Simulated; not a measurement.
A set of 12 reactions (substitution), with CCSD(T)/CBS values in kJ/mol:

```json
{"reaction": "`CC[Si]Br` + `SCc1ccccc1` → `CCSCc1ccccc1` + `[SiH]Br`", "ΔE": "40.0"}
{"reaction": "`COC(=O)c1ccco1` + CH₃OH → `COC(=O)OC` + `c1ccoc1`", "ΔE": "-16.0"}
{"reaction": "`CCC(C(C)C)C(C)C` + H₂S → `CCS` + `CC(C)CC(C)C`", "ΔE": "-2.9"}
{"reaction": "`CCC(C(C)C)C(C)C` + `[NH]=[W](=[NH])([OH])[Cl]` → `C[O][W](=[NH])(=[NH])[Cl]` + `CCC(CC)C(C)C`", "ΔE": "44.7"}
{"reaction": "`COC(=O)c1ccco1` + H–F → `Fc1ccco1` + `COC=O`", "ΔE": "85.3"}
{"reaction": "`[SiH3]/C=[CH]/[GeH3]` + NH₃ → `N/C=C/[SiH3]` + GeH₄", "ΔE": "22.6"}
{"reaction": "`CSC1CCCC1` + H₂S → `SC1CCCC1` + CH₃SH", "ΔE": "10.7"}
{"reaction": "`CCC(C(C)C)C(C)C` + `C[O][In]([OH])[OH]` → `C[O][In]([OH])[O]C(C)C` + `CCCC(C)C`", "ΔE": "17.7"}
{"reaction": "`BN(CC)[SiH2]Cl` + `NCF` → `CCNCF` + `BN[SiH2]Cl`", "ΔE": "1.3"}
{"reaction": "`COC(=O)c1ccco1` + `[OH][Al]([F])[F]` → `C[O][Al]([F])[F]` + `O=C(O)c1ccco1`", "ΔE": "21.3"}
{"reaction": "`COC(=O)c1ccco1` + HBr → `Brc1ccco1` + `COC=O`", "ΔE": "59.4"}
{"reaction": "`CCC(C(C)C)C(C)C` + `[SiH]S` → `CS[SiH]` + `CCC(CC)C(C)C`", "ΔE": "3.9"}
```

Calculated with an electronic-structure code (gas phase, PBE0-D4/def2-TZVP geometries, no zero-point term in ΔE). CCSD(T)/CBS is the MP2 limit (def2-TZVPP, def2-QZVPP) plus CCSD(T) − MP2 in def2-TZVPP, frozen cores. This one scheme is used for every species. Double bonds are as drawn, so ΔE can hold a change between cis and trans. Functionals use def2-TZVPP. B3LYP here is the variant with VWN-RPA as its local correlation; programs differ in this. Elements past krypton have def2 core potentials. For Br, Ge, In, W outer-core shells are correlated without core-valence functions, which leaves a few kJ/mol of doubt a bond. Scalar relativity is left out up to krypton. One conformer a species, not always the lowest.

Q: Give the mean, mean absolute and largest difference (level minus CCSD(T)/CBS, kJ/mol) for: PBE0-D4, B3LYP-D4, ωB97X-V, ωB97M-V, r2SCAN, PBE0, HF/def2-TZVPP, MP2/def2-TZVPP, SCS-MP2/def2-TZVPP, CCSD/def2-TZVPP, HF/def2-QZVPP, MP2/def2-QZVPP, HF/CBS(def2), CCSD/CBS(def2). (An estimate is asked.)

A: the program gave:
```
             level   mean  mean absolute  largest
           PBE0-D4   -3.8            4.9    -19.8
          B3LYP-D4   -5.1            6.2    -16.6
           ωB97X-V   -5.1            5.3    -17.1
           ωB97M-V   -3.2            3.8    -15.1
            r2SCAN   -5.5            7.8    -22.2
              PBE0   -7.3            8.8    -22.2
     HF/def2-TZVPP  -13.9           15.2    -30.1
    MP2/def2-TZVPP    2.3            3.4      9.2
SCS-MP2/def2-TZVPP   -1.6            2.1     -5.6
   CCSD/def2-TZVPP   -2.1            2.9     -9.7
     HF/def2-QZVPP  -14.1           15.4    -30.3
    MP2/def2-QZVPP    2.6            3.4     11.9
      HF/CBS(def2)  -14.1           15.4    -30.3
    CCSD/CBS(def2)   -1.6            1.9     -4.9
```

The largest T1 diagnostic in the set is 0.020, for `[NH]=[W](=[NH])([OH])[Cl]` (customary mark 0.02).

CCSD(T)/CBS is a level of theory with its own doubt, and the functionals carry their triple-zeta basis error, so these figures describe this set and don't rank the functionals.

Wall-clock times of runs on species here (2 to 29 atoms): PBE0-D4/def2-TZVPP single point (39 runs), 0.15 to 23 s each on 2 to 6 threads, plus one NVIDIA H100 GPU for 13 of the runs; B97M-V/def2-TZVPP single point (35 runs), 0.45 to 31 s each on 2 to 5 threads, plus one NVIDIA H100 GPU for 10 of the runs; wB97M-V/def2-TZVPP single point (39 runs), 0.55 to 20 s each on 2 to 6 threads, plus one NVIDIA H100 GPU for 13 of the runs; MP2/def2-QZVPP single point (30 runs), 4.1 to 57 s each on 2 to 6 threads, plus one NVIDIA H100 GPU for 14 of the runs; PBE0-D4/def2-TZVP relaxation (39 runs), 0.6 s to 1.7 min each on 2 to 6 threads, plus one NVIDIA H100 GPU for 14 of the runs; PBE0-D4/def2-TZVP vibrational analysis (29 runs), 1.2 s to 4.6 min each on 2 to 4 threads, plus one NVIDIA H100 GPU for 4 of the runs. They ran on various AMD EPYC, Arm Neoverse and Intel Xeon processors (where recorded). Some hosts and some GPUs were shared with other jobs. The program was a development build.
